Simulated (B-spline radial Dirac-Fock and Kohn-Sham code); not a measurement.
**6d5/2 photoionisation of Hs⁵⁺ near threshold**

System: Hs⁵⁺, configuration 1s2 2s2 2p6 3s2 3p6 3d10 4s2 4p6 4d10 4f14 5s2 5p6 5d10 5f14 6s2 6p6 6d3 (predicted ground configuration). The computed 6d5/2 threshold is 60.72 eV; without correlation, outer thresholds are uncertain by 1 to 2 eV. With an open shell the threshold is an average over the terms of the final ion.

These are calculated numbers from a radial atomic solver; the model is independent-particle photoionisation in a Dirac-Hartree-Slater potential with a Latter tail, all multipoles, thresholds from Dirac-Fock ΔSCF. Interchannel coupling and autoionising resonances are not included, so magnitudes near threshold are approximate.

```
kinetic energy (eV)  σ (Mb)      β
                1.5    1.29   0.97
                2.3    1.23   1.04
                3.7    1.15   1.12
                5.7    1.03   1.23
                9.0   0.875   1.35
               14.0   0.653   1.50
               21.9   0.472   1.68
               34.2   0.294   1.86
               53.5   0.148   1.98
               83.7  0.0613   1.81
              130.9  0.0239   0.81
              204.6  0.0132  -0.37
              319.9  0.0109  -0.32
```

The cross section shows no minimum in this range. It is largest at the lowest energy, 1.29 Mb. β ranges from -0.48 (at 255.8 eV) to 1.98.

Run: 7.2 s of CPU time on 1 thread of Intel(R) Xeon(R) 6975P-C (shared host), peak memory 0.48 GiB.
